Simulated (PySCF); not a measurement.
## Vertical excitation energies

Compound: C₇H₆N₂.
SMILES with atom numbers: `[N:1]#[C:2][CH2:3][CH2:4][C@H:5]1[CH:6]=[C:7]1[C:8]#[N:9]` (hydrogens: H10, H11 on C3; H12, H13 on C4; H14 on C5; H15 on C6)

Computed, not measured: PySCF 2.14.0, density-fitted response routines, TDDFT PBE0/def2-SVPD, vertical, gas phase, core orbitals frozen in the response. Geometry: GFN2-xTB, one conformer, isolated molecule. Torsions of this conformer, `[N:1]#[C:2][CH2:3][CH2:4][C@H:5]1[CH:6]=[C:7]1[C:8]#[N:9]`: C2–C3–C4–C5 -64°, C3–C4–C5–C6 -144°.

Problem. What does the calculation give for the low-lying excited states?

Solution. 

| state | E (eV) | E (kJ/mol) | λ (nm) | f | main configurations (H = HOMO, L = LUMO) |
| --- | --- | --- | --- | --- | --- |
| S1 | 5.08 | 490 | 243.9 | 0.0015 | H-1→L (93%) |
| S2 | 5.27 | 508 | 235.3 | 0.127 | H→L (92%) |
| S3 | 6.15 | 593 | 201.6 | 0.0053 | H-3→L (39%), H-5→L (35%), H-4→L (17%) |
| S4 | 6.45 | 622 | 192.2 | 0.0003 | H→L+1 (94%) |
| S5 | 6.60 | 637 | 187.9 | 0.0034 | H-2→L (96%) |
| S6 | 6.79 | 655 | 182.5 | 0.0073 | H-3→L (51%), H-5→L (29%), H-4→L (15%) |
| S7 | 7.26 | 701 | 170.8 | 0.0018 | H-6→L (43%), H-4→L (24%), H-5→L (15%) |
| S8 | 7.33 | 707 | 169.1 | 0.0059 | H-7→L (94%) |

Triplets (Tamm–Dancoff): T1 3.17 eV, H→L (95%); T2 4.73 eV, H-1→L (91%); T3 5.69 eV, H-5→L (44%), H-3→L (22%), H-4→L (20%).

The lowest singlet comes at 244 nm (490 kJ/mol) in the ultraviolet; it is very weak; its leading configuration is HOMO-1→LUMO (93%). The strongest level in the table is S2 at 5.27 eV (235 nm, f = 0.127). Löwdin shares by element: HOMO carbon 57% or more, nitrogen 14% or more (atoms not listed hold the other 29%); LUMO carbon 69% or more, nitrogen 19% or more. Weighted by f, the mean energy of these states is 5.51 eV. Of the 8 states listed, 1 reaches f = 0.01 and 1 stays under 0.0005. The listed states span 2.25 eV, and the widest gap between neighbours is 0.88 eV (S2 to S3). Only the lowest 8 singlets were computed, as vertical energies without vibronic structure.

The run took 55 s (grids of density and orbitals included) on one thread of an Intel Xeon Platinum 8375C at 2.90 GHz, no GPU, shared host, and the process peaked at 0.88 GiB of memory.
